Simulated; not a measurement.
C3H10B2 can be A, `BCC(B)C`, or B, `BCB(C)C`.

Computed with an electronic-structure code on PBE0-D4/def2-TZVP structures; ΔE is electronic, products minus reactants. CBS: MP2 limit from def2 TZ/QZ plus the TZ coupled-cluster correction, frozen cores. Functionals use def2-TZVPP. B3LYP here is the variant with VWN-RPA as its local correlation; programs differ in this. Each species was taken in one conformer, which may not be the lowest.

Task: Which is lower in electronic energy at CCSD(T)/CBS, and by how much? (Estimate.)

Result: the program gave: B, by 26.8 kcal/mol.

Task: Give E(B) − E(A) in kcal/mol with B3LYP-D4, MP2/def2-TZVPP, CCSD(T)/def2-TZVPP, B2PLYP, ωB97M-V, B3LYP, CCSD/def2-TZVPP. (Estimate.)

Result: the program gave: B3LYP-D4 -30.3, MP2/def2-TZVPP -24.3, CCSD(T)/def2-TZVPP -26.7, B2PLYP -29.2, ωB97M-V -27.2, B3LYP -31.4, CCSD/def2-TZVPP -28.7. None reverses the order clearly.

Largest T1 diagnostic: 0.011.

From PBE to PBE0 (25 % exact exchange), in def2-TZVPP and without D4, E(B) − E(A) moves by −0.7 kcal/mol. In def2-TZVPP, CCSD(T) changes the Hartree–Fock value by +11.2 kcal/mol (the triples alone add +2.0 kcal/mol) and MP2 changes it by +13.5 kcal/mol.

Wall times of runs on species here (15 atoms): PBE0-D4/def2-TZVPP single point (2 runs), 2.3 to 3.4 s each; CCSD(T)/def2-TZVPP single point (2 runs), 5.7 to 15 min each. They ran on 4 threads of Arm Neoverse V1 or Intel Xeon Platinum 8488C. The hosts were shared, and the program was a development build.
